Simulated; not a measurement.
Isolated molecules relaxed with PBE0-D4/def2-TZVP; ΔE leaves out vibrations. CBS: MP2 limit from def2 TZ/QZ plus the TZ coupled-cluster correction, frozen cores. DFT in def2-TZVPP. B3LYP here is the variant with VWN-RPA as its local correlation; programs differ in this. One conformer a species, not always the lowest. Close contacts that the SMILES don't draw, and that count in the energies: O···B 1.68 Å in `BCO`.

`C=C(C)BC` + `BCO` → `BCOC` + `BC(=C)C`  (substitution at a C–B bond)

| level | ΔE (kJ/mol) | difference from CCSD(T)/CBS |
| --- | --- | --- |
| PBE-D4 | 99.3 | 7.7 |
| r2SCAN-D4 | 96.3 | 4.7 |
| PBE0-D4 | 94.9 | 3.3 |
| B3LYP-D4 | 80.2 | -11.4 |
| ωB97X-V | 84.9 | -6.7 |
| ωB97M-V | 92.7 | 1.1 |
| B2PLYP | 84.2 | -7.4 |
| PBE | 97.7 | 6.1 |
| r2SCAN | 95.8 | 4.2 |
| CCSD/def2-TZVPP | 85.3 | -6.3 |
| CCSD(T)/def2-TZVPP | 91.4 | -0.2 |
| MP2/def2-QZVPP | 99.2 | 7.6 |
| SCS-MP2/def2-QZVPP | 87.1 | -4.5 |
| HF/CBS(def2) | 42.7 | -48.9 |
| MP2/CBS(def2) | 99.6 | 8.0 |
| CCSD/CBS(def2) | 85.5 | -6.1 |
| CCSD(T)/CBS | 91.6 | 0 |

Largest T1 diagnostic among the species: 0.012.

In def2-TZVPP, CCSD(T) changes the Hartree–Fock value by +47.6 kJ/mol (the triples alone add +6.1 kJ/mol) and MP2 changes it by +55.6 kJ/mol. From PBE to PBE0 (25 % exact exchange), in def2-TZVPP and without D4, ΔE moves by −4.2 kJ/mol.

CCSD(T)/CBS has its own doubt, a few kJ/mol and more with outer-core shells, so smaller differences from it don't rank the levels.

Wall times of runs on species here (8 to 14 atoms): PBE0-D4/def2-TZVPP single point (4 runs), 1.6 to 3.2 s each on 2 to 4 threads; r2SCAN-D4/def2-TZVPP single point (4 runs), 2.8 to 6 s each on 2 to 4 threads; PBE0-D4/def2-TZVP relaxation (4 runs), 16 to 55 s each on 2 to 4 threads; PBE0-D4/def2-TZVP vibrational analysis (3 runs), 49 s to 2.5 min each on 2 threads. They ran on Arm Neoverse V1 or Arm Neoverse V2. The hosts were shared with other jobs. The program was a development build.
